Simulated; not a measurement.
Values are calculated unless marked as measured or tabulated.
All-electron atom: Ni III in [Ar] 3d8.

Level of theory: non-relativistic Kohn-Sham, r2SCAN, spin-polarised, spherical densities, point nucleus; open shells are filled with parallel spins first; meta-GGA in the generalised Kohn-Sham scheme (a radial shooting solver on a logarithmic mesh with Libxc functionals).

Energy parts (hartree):
total: -1507.26527
kinetic: 1506.18618
electron-nucleus: -3579.20826
Hartree: 628.31760
exchange-correlation: -62.56080

Orbitals (lengths in bohr, moments of r in powers of bohr; <r^-3> diverges for s and p1/2; r(max) is where P^2 peaks):
| orbital | occ. | eigenvalue (hartree) | <1/r> | <r^-3> | r(max) |
|---|---|---|---|---|---|
| 1s down | 1 | -300.1548 | 27.51 | - | 0.03615 |
| 1s up | 1 | -300.1545 | 27.51 | - | 0.03615 |
| 2s up | 1 | -36.47049 | 5.964 | - | 0.2074 |
| 2s down | 1 | -36.41511 | 5.970 | - | 0.2073 |
| 2p up | 3 | -31.86110 | 5.908 | 597.7 | 0.1662 |
| 2p down | 3 | -31.81988 | 5.913 | 598.8 | 0.1661 |
| 3s up | 1 | -4.87083 | 1.886 | - | 0.6470 |
| 3s down | 1 | -4.76311 | 1.878 | - | 0.6478 |
| 3p up | 3 | -3.44482 | 1.756 | 75.14 | 0.6509 |
| 3p down | 3 | -3.33751 | 1.747 | 74.24 | 0.6521 |
| 3d up | 5 | -1.09628 | 1.403 | 7.263 | 0.6304 |
| 3d down | 3 | -0.99603 | 1.377 | 7.018 | 0.6355 |
| 4s up | 0 | -0.76259 | 0.5518 | - | 2.039 |
| 4s down | 0 | -0.73708 | 0.5364 | - | 2.082 |
| 4p up | 0 | -0.52152 | 0.4497 | 5.168 | 2.433 |
| 4p down | 0 | -0.50663 | 0.4365 | 4.724 | 2.489 |

The highest occupied level is 3d down at -27.103 eV. Virial ratio -V/T = 2.00072. For comparison, the ionisation energy in NIST's Atomic Spectra Database is 35.19 eV (measured). In exact Kohn-Sham theory the highest level is minus the ionisation energy, but local and semilocal functionals leave it too shallow, through self-interaction and a potential that decays too fast; potentials with the right tail come closer. Summed over all electrons, <r^2> = 15.68 bohr^2, which gives a Langevin (diamagnetic) susceptibility term of -12.4 x 10^-6 cm^3/mol.

Time and hardware: the run behind this took 0.19 s (wall time) on one thread (processor not recorded).
